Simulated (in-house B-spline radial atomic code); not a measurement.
Orbital energies and mean radii along the 115-electron series, configuration [Rn] 5f14 6d10 7s2 7p3. The effective charge is n√(-2ε), a non-relativistic measure. Computed with an all-electron radial atomic-structure program (B-spline basis): Dirac-Hartree-Fock, average of the configuration, finite nuclei.

For ions that NIST doesn't list, the configuration is carried over from the isoelectronic series.

```tsv
ion	Z	energy of 7p3/2 (Eh)	mean radius of 7p3/2 (bohr)	energy of 7p1/2 (Eh)	mean radius of 7p1/2 (bohr)	energy of 5f5/2 (Eh)	mean radius of 5f5/2 (bohr)	effective charge of 7p3/2
Mc	115	-0.21555	3.6094	-0.44587	2.5043	-4.8643	0.65035	4.596
Lv+	116	-0.5051	3.046	-0.81548	2.2708	-5.6981	0.63492	7.0356
Ts2+	117	-0.84442	2.7243	-1.2413	2.0969	-6.6112	0.62031	9.0969
Og3+	118	-1.2246	2.4998	-1.7147	1.9589	-7.5905	0.60645	10.955
```

(1) How does the screening of 7p3/2 change?

## Answers

(1) Z less the effective charge goes from 110.40 at Z = 115 to 107.04 at Z = 118.

Run times: 4 timed runs behind this needed 1.9 to 3.5 s of wall time each, on one thread (processor not recorded).
